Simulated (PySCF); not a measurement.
Telling isomers of C6H11N3Si apart by NMR

[PySCF 2.14: GFN2-xTB geometry; GIAO PBE0/pcSseg-1 shieldings; single conformer; no solvent; relativity neglected; equivalent nuclei averaged]

Shifts are taken against calculated references (same method and geometry level): 1H (σref 31.72), 13C (σref 186.93) against TMS. Where no couplings were computed, multiplicities follow the n + 1 count of equivalent neighbours, and m marks all less simple cases (inequivalent or close neighbours, rings, F or P nearby). Shifts are as computed. Against solution values, carbons near 30 ppm lie about +3 ppm off and those near 130 ppm about +5 ppm. Of 1211 compounds with measured shifts, 218 miss one by over three times the rms of a fit or turn the order of signals round; such compounds aren't used in these exercises.

(1) Tabulate the signals of `C[Si](C)(C)c1ccnnn1`, `Cc1nnn([SiH3])c1C1CC1`, `C[Si](C)(C)c1cncnn1`, `C=CCn1nc(C)c([SiH3])n1`, `C[Si](C)(C)c1cnncn1` and their relative energies.

(2) What is the quickest way to tell C[Si](C)(C)c1ccnnn1 from C=CCn1nc(C)c([SiH3])n1?

(3) What is the quickest way to tell C[Si](C)(C)c1ccnnn1 from Cc1nnn([SiH3])c1C1CC1?

(4) What is the quickest way to tell C[Si](C)(C)c1ccnnn1 from C[Si](C)(C)c1cnncn1?

Results:

(1) 
```tsv
SMILES	carbon types	δC	δH	E rel. (kcal/mol)
C[Si](C)(C)c1ccnnn1	1×C 2×CH 3×CH3	172.1, 151.8, 128.5, -1.2	9.13 (d, 1H), 7.37 (d, 1H), 0.46 (s, 9H)	17.4
Cc1nnn([SiH3])c1C1CC1	2×C 1×CH 2×CH2 1×CH3	146.3, 145.9, 13.0, 7.7, 7.5	5.29 (s, 3H), 2.56 (s, 3H), 1.97 (m, 1H), 0.97 (m, 2H), 0.69 (m, 2H)	21.3
C[Si](C)(C)c1cncnn1	1×C 2×CH 3×CH3	175.7, 161.7, 156.9, -1.5	9.93 (s, 1H), 8.69 (s, 1H), 0.46 (s, 9H)	0.0
C=CCn1nc(C)c([SiH3])n1	2×C 1×CH 2×CH2 1×CH3	157.0, 143.5, 139.0, 125.8, 60.3, 13.5	6.38 (m, 1H), 5.69 (m, 1H), 5.47 (m, 1H), 4.94 (d, 2H), 4.50 (s, 3H), 2.56 (s, 3H)	25.5
C[Si](C)(C)c1cnncn1	1×C 2×CH 3×CH3	173.7, 163.1, 161.6, -1.4	9.99 (s, 1H), 9.70 (s, 1H), 0.39 (s, 9H)	0.9
```

Energies are electronic energies at PBE0/pcSseg-1 on these geometries, without zero-point or thermal terms, each for the one conformer computed, which needn't be the lowest.

(2) Count the carbon signals: 4 against 6. The first has a substituted aromatic carbon next to a ring nitrogen (C) at 172.1 ppm, the second a terminal =CH2 carbon at 125.8 ppm. Their most deshielded carbons lie at 172.1 and 157.0 ppm. In the proton spectra the most deshielded non-exchanging signals are 9.13 (d, 1H) and 6.38 (m, 1H).

(3) Count the carbon signals: 4 against 5. The first has an aromatic CH next to a ring nitrogen at 151.8 ppm, the second a three-membered-ring carbon (CH2) at 7.7 ppm. Their most deshielded carbons lie at 172.1 and 146.3 ppm. In the proton spectra the most deshielded non-exchanging signals are 9.13 (d, 1H) and 5.29 (s, 3H).

(4) Both give the same number of carbon signals, with the same numbers of each carbon type, so the positions decide. The first has an aromatic CH at 128.5 ppm, the second an aromatic CH between two ring heteroatoms at 163.1 ppm. Their most deshielded carbons lie at 172.1 and 173.7 ppm. In the proton spectra the most deshielded non-exchanging signals are 9.13 (d, 1H) and 9.99 (s, 1H).

Timing: 5 timed runs behind this (PBE0/pcSseg-1 NMR shielding; inputs of 21 atoms) needed 90 s to 2.4 min of wall time each (median 2.1 min), on one thread of Arm Neoverse N1 (where recorded). Some hosts were shared with other jobs.
